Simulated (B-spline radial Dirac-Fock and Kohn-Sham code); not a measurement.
**The N4-O23O23 Auger spectrum of Cf³⁺**

System: californium as Cf³⁺, [Rn] 5f7 6d2 (an excited configuration).

Input file task.json (cfg lists n, l and occupation; rrms is the nuclear radius in fm):

```json
{"items": [{
  "Z": 98,
  "q": 3,
  "cfg": [[1, 0, 2], [2, 0, 2], [2, 1, 6], [3, 0, 2], [3, 1, 6], [3, 2, 10], [4, 0, 2], [4, 1, 6], [4, 2, 10], [4, 3, 14], [5, 0, 2], [5, 1, 6], [5, 2, 10], [5, 3, 7], [6, 0, 2], [6, 1, 6], [6, 2, 2]],
  "A": 251,
  "rrms": 5.8435,
  "do": ["binding", "quiet", "double"]
}]}
```

Run with: `python xray_run.py task.json out`

Method: Dirac-Fock ΔSCF + Breit + QED. Computed with a radial B-spline solver. The two-hole levels come from diagonalising the Coulomb interaction among the jj configurations; intensities are independent-particle Coulomb rates. Kinetic energies are from the vacuum level. Correlation and solid-state effects are left out. Open outer shells are spectators and are not coupled to the holes.

```
kinetic energy (eV)  J  leading jj holes (weight)  leading LS term (weight)
              236.4  0                O2O2 (1.00)                ³P0 (0.64)
              322.3  2                O2O3 (1.00)                ¹D2 (0.69)
              325.4  1                O2O3 (1.00)                ³P1 (1.00)
              402.6  0                O3O3 (1.00)                ¹S0 (0.64)
              408.7  2                O3O3 (1.00)                ³P2 (0.69)
```

The intensity is shared as follows: 322.3 eV 61.6 %, 236.4 eV 18.2 %, 408.7 eV 17.4 %, 325.4 eV 1.4 %, 402.6 eV 1.3 %.

The strongest line, by its leading LS label ¹D2, lies at 322.3 eV. The mean weight of the leading component is 1.00 in jj and 0.73 in LS coupling, so jj labels describe these levels better.
